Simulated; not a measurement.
Species: C10H8, SMILES `C=C1C=CC2=C1C=CC2=C` (charge 0, multiplicity 1).

Give a relaxed geometry from PBE-D3(BJ)/def2-SVP.

the end point of this relaxation (outside a Z-matrix the atoms follow the SMILES, hydrogens last).
Z-matrix (Å, degrees):
```
C
C 1 1.3857
C 1 1.4617 2 109.56
C 3 1.3747 1 108.06 2 0.00
H 4 1.0974 3 127.09 1 180.00
H 3 1.0986 4 125.89 5 0.00
C 2 1.4617 1 109.56 3 180.00
C 7 1.3747 2 108.06 1 0.00
H 8 1.0974 7 127.09 2 -180.00
H 7 1.0986 8 125.89 9 0.00
C 1 1.4705 2 108.00 7 -0.01
C 11 1.3571 1 128.20 2 -180.00
H 12 1.1011 11 121.35 1 -0.03
H 12 1.1013 13 117.46 11 179.94
C 2 1.4705 1 108.00 3 -0.01
C 15 1.3571 2 128.20 1 -180.00
H 16 1.1011 15 121.35 2 -0.02
H 16 1.1013 17 117.46 15 179.96
```
